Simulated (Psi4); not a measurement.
H3O, charge +1, singlet, at a GFN2-xTB geometry.

Here is a job for Psi4.
```
memory 2 GB

molecule mol {
1 1
  O     0.070940    0.002888    0.031336
  H    -0.025127    0.805022   -0.529842
  H     0.027376   -0.824717   -0.498515
  H    -0.569771   -0.003407    0.777672
}

set basis def2-svp
set reference rks
set scf_type pk
set puream true
set d_convergence 1e-8
set dft_radial_points 99
set dft_spherical_points 590

energy('wb97x')
print_variables()
```

Q: Give the number of basis functions at the level WB97X/def2-SVP (Psi4).

A: 29

Q: What nuclear repulsion energy does WB97X/def2-SVP give?

A: 13.8848 Eh

Q: What is the computed total energy (WB97X/def2-SVP)?

A: -76.623431 Ha
